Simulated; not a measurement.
Consider the redistribution: `[NH2][Mg][Br]` + `[BH2][GeH]([CH3])[F]` → `[F][Mg][Br]` + `[BH2][GeH]([CH3])[NH2]`.

Program: an electronic-structure code. Geometries: PBE0-D4/def2-TZVP. ΔE: electronic, gas phase. CCSD(T)/CBS is the MP2 limit (def2-TZVPP, def2-QZVPP) plus CCSD(T) − MP2 in def2-TZVPP, frozen cores. Functionals use def2-TZVPP. For Br, Ge, Mg outer-core shells are correlated without core-valence functions, which leaves a few kJ/mol of doubt a bond. Scalar relativity is left out up to krypton. Each species was taken in one conformer, which may not be the lowest.

(1) Is it downhill or uphill in electronic energy at CCSD(T)/CBS, and by how much? (Best estimate.)

(2) What do these levels give: PBE-D4, ωB97M-V, PBE, MP2/def2-TZVPP, CCSD/def2-TZVPP, SCS-MP2/def2-QZVPP? (An estimate is asked.)

Largest T1 diagnostic among the species: 0.011.

Answers

(1) Computed: Downhill: ΔE = -0.55 eV.

(2) The program gave: PBE-D4 -0.52, ωB97M-V -0.49, PBE -0.49, MP2/def2-TZVPP -0.56, CCSD/def2-TZVPP -0.52, SCS-MP2/def2-QZVPP -0.55 eV.

The D4 term adds −0.04 eV with B3LYP and −0.02 eV with PBE0; it sums over pairs of atoms, weighted by their polarisabilities, and B3LYP, whose exchange is more repulsive, gets the larger term. In def2-TZVPP, CCSD(T) changes the Hartree–Fock value by −0.09 eV (the triples alone add −0.01 eV) and MP2 changes it by −0.13 eV.

B3LYP here is the variant with VWN-RPA as its local correlation; programs differ in this.

Wall-clock times of runs on species here (3 to 12 atoms): PBE-D4/def2-TZVPP single point (4 runs), 1.5 to 2.7 s each; CCSD(T)/def2-TZVPP single point (4 runs), 10 s to 3.3 min each. They ran on 2 to 4 threads of Arm Neoverse V1 (where recorded). Some hosts were shared, so the times are rough. The program was a development build.
